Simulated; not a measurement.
Program: an electronic-structure code.

Input:

```yaml
crystal:
  periodic: [false, false, false]
  atoms:
    - { symbol: Si, position_ang: [-0.053876, -0.054089, -0.107663] }
    - { symbol: Cl, position_ang: [0.053582, -0.237477, 2.103678] }
    - { symbol: O, position_ang: [1.555958, 0.114674, -0.735948] }
    - { symbol: H, position_ang: [2.250216, -0.554164, -0.550484] }
    - { symbol: C, position_ang: [-0.918172, 1.573371, -0.527841] }
    - { symbol: H, position_ang: [-1.946646, 1.583815, -0.13341] }
    - { symbol: H, position_ang: [-0.360198, 2.415179, -0.089872] }
    - { symbol: H, position_ang: [-0.949537, 1.704562, -1.622327] }
    - { symbol: C, position_ang: [-0.925265, -1.637492, -0.701451] }
    - { symbol: H, position_ang: [-1.944698, -1.682899, -0.283985] }
    - { symbol: H, position_ang: [-0.989769, -1.639297, -1.802726] }
    - { symbol: H, position_ang: [-0.380795, -2.538385, -0.375971] }
basis:
  gaussian: { orbitals: "6-31G" }
hamiltonian:
  xc: pbe
md:
  timestep: 0.5
  n_steps: 25
  ensemble: nvt_nose_hoover
  temperature: 500.0
  initial_velocities: maxwell_boltzmann
  seed: 507161
  nose_hoover: { tau: 100.0, chain_length: 1 }
  masses: [{ species: H, mass: 2.014 }]
  dt: 0.5
```

Launched with:

```bash
$ dft run input.yaml --threads 1 --pin off --max-ram 2048MiB --backend cpu --events-out ev --progress --plain --runs-dir out
```

Question: What does the program answer?

Answer: The program refused the input.

```
Error: YAML parse error: error: line 29 column 3: unknown field `dt`, expected one of timestep, n_steps, ensemble, temperature, temperature_schedule, friction, pressure, stress_2d, fix_cell, beads, quantum_up_to, nose_hoover, initial_velocities, initial_site_velocities, seed, constraints, density_extrapolation, masses
  --> <input>:29:3
   |
27 |   nose_hoover: { tau: 100.0, chain_length: 1 }
28 |   masses: [{ species: H, mass: 2.014 }]
29 |   dt: 0.5
   |   ^ unknown field `dt`, expected one of timestep, n_steps, ensemble, temperature, temperature_schedule, friction, pressure, stress_2d, fix_cell, beads, quantum_up_to, nose_hoover, initial_velocities, initial_site_velocities, seed, constraints, density_extrapolation, masses
```

Timing: the PBE/6-31G dynamics run behind this (12 atoms in its input) lasted 0.02 s of wall time on one thread of Intel Xeon 6975P-C (Granite Rapids). The host was shared, and the program was a development build.
